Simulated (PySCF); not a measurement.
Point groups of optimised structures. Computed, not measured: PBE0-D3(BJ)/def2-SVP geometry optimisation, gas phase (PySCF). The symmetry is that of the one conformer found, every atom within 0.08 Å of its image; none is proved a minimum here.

**Question.** What symmetry has `[CH3:1][C:2]([CH3:3])([CH3:4])[C:5](=[O:6])[F:7]`?

**Answer.** Cs; asymmetric top; symmetry number 1; 2 operations, which sort the 16 atoms into 11 sets; dipole 2.87 D, in the ab plane, which is the mirror; heavy atoms equivalent by symmetry: C3/C4.

**Question.** Point group, rotor type and polarity of `[O:1]=[CH:2][O:3][C:4]([F:5])([F:6])[F:7]` with O1–C2–O3–C4 -1°?

**Answer.** Cs; near-prolate asymmetric top; symmetry number 1; 2 operations, which sort the 8 atoms into 7 sets; dipole 1.93 D, in the ab plane, which is the mirror; A, B, C = 5082, 2200, 2095 MHz; heavy atoms equivalent by symmetry: F5/F7.

**Question.** What symmetry has `C#CP=C=O`?

**Answer.** Cs; asymmetric top; symmetry number 1; 2 operations, which sort the 6 atoms into 6 sets; dipole 0.54 D, in the ab plane, which is the mirror; A, B, C = 8796, 2787, 2117 MHz.

**Question.** What symmetry has iodine monochloride (`ClI`)?

**Answer.** C∞v; linear; symmetry number 1; dipole 1.39 D, along the axis.

Time and hardware: 4 timed runs behind this (PBE0-D3(BJ)/def2-SVP geometry optimisation; inputs of 2 to 16 atoms) took 3.8 to 75 s of wall time each, on one thread of various Arm Neoverse and Intel Xeon processors. The hosts were shared with other jobs, which can slow a run.
